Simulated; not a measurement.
Gas-phase electronic energies from the program, PBE0-D4/def2-TZVP geometries. CBS: MP2 limit from def2 TZ/QZ plus the TZ coupled-cluster correction, frozen cores. Functionals use def2-TZVPP. For Ga outer-core shells are correlated without core-valence functions, which leaves a few kJ/mol of doubt a bond. Scalar relativity is left out up to krypton. Each species was taken in one conformer, which may not be the lowest.

`[F][Ga-]1([Cl])[O]C=CC=[O+]1` + `CCO` → `CC[O][Ga]([F])[Cl]` + `O=C/C=C\O`  (ligand exchange at a Ga–O bond)

`[F][Ga-]1([Cl])[O]C=CC=[O+]1`:

```xyz
11

F     1.350    2.233   -1.448
Ga   -0.140    1.447   -0.985
Cl   -2.006    2.248   -1.612
O     0.016   -0.392   -1.449
C     0.133   -1.312   -0.585
C     0.151   -1.168    0.796
C     0.039    0.057    1.441
O    -0.093    1.197    0.901
H     0.227   -2.321   -0.998
H     0.258   -2.056    1.402
H     0.064    0.068    2.535
```

`CCO`:

Z-matrix (Å, degrees):
```
C
C 1 1.513
H 1 1.092 2 110.6
H 1 1.093 2 110.8 3 120.4
H 1 1.095 2 111.1 3 -120.1
O 2 1.413 1 112.9 3 56.8
H 2 1.099 1 110.2 3 -178.8
H 2 1.093 1 110.3 3 -60.9
H 6 0.961 2 108.2 1 58.8
```

`CC[O][Ga]([F])[Cl]`:

Z-matrix (Å, degrees):
```
C
C 1 1.511
H 1 1.095 2 110.9
H 1 1.092 2 110.6 3 -120.8
H 1 1.093 2 110.6 3 119.2
O 2 1.420 1 112.4 3 64.9
H 2 1.097 1 110.1 3 -59.1
H 2 1.094 1 110.3 3 -177.3
Ga 6 1.758 2 121.9 1 -68.0
F 9 1.745 6 119.4 2 -6.2
Cl 9 2.105 6 122.1 2 175.1
```

`O=C/C=C\O`:

```xyz
9

O     0.305    1.506    0.859
C     0.711    0.344    0.961
C     0.283   -0.714    0.104
C    -0.617   -0.433   -0.878
O    -1.114    0.757   -1.082
H     1.441    0.103    1.752
H     0.665   -1.717    0.230
H    -0.985   -1.191   -1.566
H    -0.688    1.345   -0.380
```

Is it downhill or uphill in electronic energy at CCSD(T)/CBS, and by how much? (An estimate is asked.)

The program gave: Uphill: ΔE = +114.3 kJ/mol.

What do these levels give: PBE-D4, BHLYP-D4, CAM-B3LYP-D4, ωB97M-V, B2PLYP, r2SCAN, LC-ωPBE, RPA@PBE/def2-TZVPP, CCSD/def2-TZVPP, CCSD(T)/def2-TZVPP, HF/CBS(def2), MP2/CBS(def2)? (An estimate is asked.)

Computed: PBE-D4 96.0, BHLYP-D4 131.3, CAM-B3LYP-D4 115.7, ωB97M-V 114.9, B2PLYP 110.4, r2SCAN 111.9, LC-ωPBE 112.1, RPA@PBE/def2-TZVPP 116.9, CCSD/def2-TZVPP 121.3, CCSD(T)/def2-TZVPP 117.0, HF/CBS(def2) 145.5, MP2/CBS(def2) 109.3 kJ/mol.

Largest T1 diagnostic among the species: 0.018.

Leaving LDA and LC-ωPBE aside and taking each functional with its dispersion term where it has one, the values spread over 35.3 kJ/mol, from PBE-D4 to BHLYP-D4. LDA lies +4.1 kJ/mol from PBE without D4. From r2SCAN to r2SCAN0 (25 % exact exchange), in def2-TZVPP and without D4, ΔE moves by +10.3 kJ/mol. The D4 term adds +7.1 kJ/mol with B3LYP and +3.9 kJ/mol with PBE0; it sums over pairs of atoms, weighted by their polarisabilities, and B3LYP, whose exchange is more repulsive, gets the larger term.

B3LYP here is the variant with VWN-RPA as its local correlation; programs differ in this.

Wall-clock times of runs on species here (9 to 11 atoms): BHLYP-D4/def2-TZVPP single point (4 runs), 2.1 to 11 s each on 2 threads, plus one NVIDIA H100 GPU for 2 of the runs; PBE-D4/def2-TZVPP single point (4 runs), 2.1 to 15 s each on 2 threads, plus one NVIDIA H100 GPU for 2 of the runs; B3LYP-D4/def2-TZVPP single point (4 runs), 2.5 to 12 s each on 2 threads, plus one NVIDIA H100 GPU for 2 of the runs; wB97M-V/def2-TZVPP single point (4 runs), 4.7 to 18 s each on 2 threads, plus one NVIDIA H100 GPU for 2 of the runs; CCSD(T)/def2-TZVPP single point (4 runs), 6.5 to 42 s each on 2 threads, plus one NVIDIA H100 GPU for 2 of the runs; PBE0-D4/def2-TZVP vibrational analysis (4 runs), 63 s to 4.3 min each on 2 threads, plus one NVIDIA H100 GPU for 2 of the runs. The processor was AMD EPYC 7R13 (where recorded). Some hosts and some GPUs were shared with other jobs. The program was a development build.
